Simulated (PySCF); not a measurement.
A GIAO shielding run with PySCF (density fitting, non-relativistic, gas phase) on `[CH3][GeH2][C]#N`, C2H5GeN:

```
$ OMP_NUM_THREADS=1 python probes_run.py task.json out

{"job": {"kind": "nmr", "xc": "PBE0", "basis": "6-31G", "pop": true}, "charge": 0, "multiplicity": 1}
C     -1.249836    -0.384680    -0.002534
Ge     0.360218     0.688985    -0.157721
C      1.869141    -0.444954     0.257202
N      2.758864    -1.142557     0.514676
H     -1.341837    -0.781149     1.018049
H     -1.211050    -1.226731    -0.707374
H     -2.132336     0.230474    -0.228480
H      0.406578     1.839920     0.855888
H      0.598024     1.203572    -1.583411
```

Hardware: 1 thread of an Arm Neoverse V1, shared host. The job also computes population analyses, field gradients.

Q: How large is the calculation?

A: 56 electrons, 64 basis functions and 610 auxiliary functions.

Q: How long does it take, and how much memory does it need?

A: 4.9 s of wall time, with 12 SCF cycles and 5 response iterations; peak memory 0.56 GiB. Times on a shared host scatter by some tens of per cent.

Q: And these other runs on the same molecule and hardware: GIAO shielding at B3LYP/pcSseg-2; GIAO shielding at B97-D/pcSseg-2; GIAO shielding at BLYP/pcSseg-2; GIAO shielding at BP86/pcSseg-2; GIAO shielding at HF/pcSseg-2; GIAO shielding at KT2/pcSseg-2?

A: B3LYP/pcSseg-2: 241 functions, 20 s; B97-D/pcSseg-2: 241 functions, 31 s; BLYP/pcSseg-2: 241 functions, 29 s; BP86/pcSseg-2: 241 functions, 29 s; HF/pcSseg-2: 241 functions, 13 s; KT2/pcSseg-2: 241 functions, 29 s.
